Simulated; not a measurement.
Computed with an electronic-structure code on PBE0-D4/def2-TZVP structures; ΔE is electronic, products minus reactants. CBS: MP2 limit from def2 TZ/QZ plus the TZ coupled-cluster correction, frozen cores. Functionals use def2-TZVPP. Elements past krypton have def2 core potentials. For Br, I outer-core shells are correlated without core-valence functions, which leaves a few kJ/mol of doubt a bond. Scalar relativity is left out up to krypton.

Consider the substitution at a C–Br bond: `Brc1ccsc1` + HI → `Ic1ccsc1` + HBr.

```csv
level,ΔE (eV)
PBE0-D4,-0.08
SCS-MP2/def2-QZVPP,-0.16
```

(1) What does CCSD(T)/CBS give? (Best estimate.)

(2) What do rigid-rotor, harmonic-oscillator terms from PBE0-D4/def2-TZVP frequencies (298.15 K, 1 bar) make of the CCSD(T)/CBS value? (An estimate is asked.)

Largest T1 diagnostic among the species: 0.011.

Answers

(1) Computed: -0.15 eV. The listed levels differ from it by 0.07, -0.01 eV.

(2) The program gave: ΔZPE = +0.01 eV, ΔH = -0.14 eV, ΔS = 1 J/(mol·K), ΔG = -0.14 eV.

In def2-TZVPP, CCSD(T) changes the Hartree–Fock value by −0.07 eV (the triples alone add −0.02 eV) and MP2 changes it by −0.12 eV. Leaving LDA and LC-ωPBE aside and taking each functional with its dispersion term where it has one, the values, not all of them listed here, spread over 0.03 eV, from BLYP-D4 to ωB97X-V. At CCSD(T), def2-SVP lies +0.06 eV from the extrapolated value and def2-TZVPP +0.04 eV.

CCSD(T)/CBS has its own doubt, a few kJ/mol and more with outer-core shells, so smaller differences from it don't rank the levels.

Wall times of runs on species here (2 to 9 atoms): BLYP-D4/def2-TZVPP single point (4 runs), 0.3 to 2.9 s each on 2 to 4 threads; CCSD(T)/def2-QZVPP single point (2 runs), 2.6 to 6.5 s each on 2 threads; PBE0-D4/def2-TZVP relaxation (4 runs), 2 to 46 s each on 2 to 4 threads; CCSD(T)/def2-TZVPP single point (4 runs), 0.8 s to 6.1 min each on 2 to 4 threads. They ran on AMD EPYC 7R13 or Arm Neoverse V1 (where recorded). Some hosts were shared, and the program was a development build.
